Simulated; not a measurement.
Isolated molecules relaxed with PBE0-D4/def2-TZVP; ΔE leaves out vibrations. CCSD(T)/CBS is the MP2 limit (def2-TZVPP, def2-QZVPP) plus CCSD(T) − MP2 in def2-TZVPP, frozen cores. This one scheme is used for every species. Functionals use def2-TZVPP. B3LYP here is the variant with VWN-RPA as its local correlation; programs differ in this. For Ga outer-core shells are correlated without core-valence functions, which leaves a few kJ/mol of doubt a bond. Scalar relativity is left out up to krypton. Each species was taken in one conformer, which may not be the lowest. Close contacts that the SMILES don't draw, and that count in the energies: O···Ga 2.20 Å in `[CH3][GaH][O]CO`.

`[CH3][GaH][O]CO` + `OCF` → `[CH3][GaH][O]CF` + `OCO`  (ligand exchange at a Ga–O bond)

`[CH3][GaH][O]CO`:

Cartesian coordinates in Å:
```
C -1.342 -1.465 0.403
Ga 0.403 -0.618 0.677
O 1.321 -0.108 -0.882
C 0.823 1.134 -1.056
O 0.151 1.518 0.205
H -1.225 -2.547 0.302
H -2.006 -1.280 1.250
H -1.817 -1.090 -0.505
H 1.315 -0.666 1.953
H 1.593 1.887 -1.275
H 0.023 1.198 -1.807
H 0.762 2.038 0.736
```

`OCF`:

Z-matrix (Å, degrees):
```
C
F 1 1.381
O 1 1.370 2 111.1
H 1 1.091 2 107.8 3 -117.4
H 1 1.096 2 106.3 3 123.2
H 3 0.962 1 109.3 2 70.7
```

`[CH3][GaH][O]CF`:

Z-matrix (Å, degrees):
```
C
Ga 1 1.953
H 1 1.090 2 112.0
H 1 1.092 2 110.3 3 -121.7
H 1 1.092 2 109.0 3 120.7
O 2 1.817 1 117.5 3 165.8
H 2 1.557 1 132.5 3 -12.5
C 6 1.355 2 121.7 1 11.9
F 8 1.397 6 110.6 2 53.2
H 8 1.095 6 110.0 2 170.5
H 8 1.100 6 113.5 2 -65.0
```

`OCO`:

Z-matrix (Å, degrees):
```
C
O 1 1.397
O 1 1.396 2 112.9
H 1 1.095 2 105.2 3 -122.5
H 1 1.095 2 112.0 3 118.6
H 2 0.962 1 107.9 3 -61.7
H 3 0.962 1 107.9 2 -61.7
```

```json
{"level": "ωB97M-V", "ΔE (kJ/mol)": "1.6", "difference from CCSD(T)/CBS": "-0.7"}
{"level": "PBE0", "ΔE (kJ/mol)": "-0.6", "difference from CCSD(T)/CBS": "-2.9"}
{"level": "B3LYP", "ΔE (kJ/mol)": "-6.9", "difference from CCSD(T)/CBS": "-9.2"}
{"level": "SCS-MP2/def2-TZVPP", "ΔE (kJ/mol)": "4.3", "difference from CCSD(T)/CBS": "2.0"}
{"level": "CCSD/def2-TZVPP", "ΔE (kJ/mol)": "3.7", "difference from CCSD(T)/CBS": "1.4"}
{"level": "CCSD(T)/def2-TZVPP", "ΔE (kJ/mol)": "5.6", "difference from CCSD(T)/CBS": "3.3"}
{"level": "HF/def2-QZVPP", "ΔE (kJ/mol)": "-6.5", "difference from CCSD(T)/CBS": "-8.8"}
{"level": "HF/CBS(def2)", "ΔE (kJ/mol)": "-6.6", "difference from CCSD(T)/CBS": "-8.9"}
{"level": "MP2/CBS(def2)", "ΔE (kJ/mol)": "2.6", "difference from CCSD(T)/CBS": "0.3"}
{"level": "CCSD/CBS(def2)", "ΔE (kJ/mol)": "0.4", "difference from CCSD(T)/CBS": "-1.9"}
{"level": "CCSD(T)/CBS", "ΔE (kJ/mol)": "2.3", "difference from CCSD(T)/CBS": "0"}
```

Largest T1 diagnostic among the species: 0.013.

In def2-TZVPP, CCSD(T) changes the Hartree–Fock value by +10.9 kJ/mol (the triples alone add +1.9 kJ/mol) and MP2 changes it by +11.2 kJ/mol.

CCSD(T)/CBS has its own doubt, a few kJ/mol and more with outer-core shells, so smaller differences from it don't rank the levels.

Wall times of runs on species here (6 to 12 atoms): PBE0-D4/def2-TZVPP single point (4 runs), 0.9 to 3.9 s each on 2 to 4 threads; CCSD(T)/def2-QZVPP single point, 3.1 s on one NVIDIA H100 GPU, with 2 threads; wB97M-V/def2-TZVPP single point (4 runs), 3.1 to 14 s each on 2 to 4 threads; PBE0-D4/def2-TZVP relaxation (4 runs), 6 to 87 s each on 2 to 4 threads; PBE0-D4/def2-TZVP vibrational analysis (2 runs), 24 s to 3.6 min each on 2 to 4 threads; CCSD(T)/def2-TZVPP single point (4 runs), 7.5 s to 5.8 min each on 2 to 4 threads. They ran on AMD EPYC 7R13 or Arm Neoverse V1 (where recorded). Some hosts and some GPUs were shared, so the times are rough. The program was a development build.
